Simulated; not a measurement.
Species: the fermium ion Fm66+. Configuration: [Ar] 3d10 4s2 4p4 (the NIST ground configuration).

All-electron calculation, Dirac Kohn-Sham, PBE, spin-unpolarised, spherical densities, finite nucleus; open shells fill j = l - 1/2 first; Fermi nuclear charge, rms radius 5.89 fm (estimated from 0.836 A^(1/3) + 0.57 fm). Program: a radial shooting solver on a logarithmic mesh with Libxc functionals.

Energy parts (eV):
part                       energy
total                  -844849.00
kinetic                1115352.49
electron-nucleus      -2083960.60
Hartree                 134380.09
exchange-correlation    -10620.98

Orbitals (lengths in bohr, moments of r in powers of bohr; <r^-3> diverges for s and p1/2; r(max) is where P^2 peaks):
orbital  occ.  eigenvalue (eV)    r(max)  <r^-3>      <r^2>
1s1/2       2        -146353.9  0.006922       -  0.0002052
2s1/2       2        -31603.15   0.04251       -   0.002968
2p1/2       2        -30758.25   0.02950       -   0.001998
2p3/2       4        -24894.92   0.03950   48240   0.003144
3s1/2       2        -11089.24    0.1198       -    0.01875
3p1/2       2        -10708.66    0.1101       -    0.01661
3p3/2       4        -9275.878    0.1291   13000    0.02210
3d3/2       4        -8699.715   0.09830    2337    0.01627
3d5/2       6        -8419.719    0.1032    1709    0.01768
4s1/2       2        -5388.571    0.2526       -    0.07293
4p1/2       2        -5217.606    0.2463       -    0.07027
4p3/2       2        -4719.567    0.2756    4743    0.08613

The highest occupied level is 4p3/2 at -4719.6 eV. Summed over all electrons, <r^2> = 0.8119 bohr^2, which gives a Langevin (diamagnetic) susceptibility term of -0.643 x 10^-6 cm^3/mol. For comparison, the ionisation energy in NIST's Atomic Spectra Database is 4760 eV (theoretical). In exact Kohn-Sham theory the highest level is minus the ionisation energy, but local and semilocal functionals leave it too shallow, through self-interaction and a potential that decays too fast; potentials with the right tail come closer. The electron density at the nucleus is 1.219e+07 e/bohr^3. The density falls to 0.001 e/bohr^3 at r = 0.70 bohr.

Beside tabulated values, note that spin-unpolarised runs miss the spin-polarisation part of the exchange energy of open shells.

The run behind this needed 0.09 s on one thread (processor not recorded).
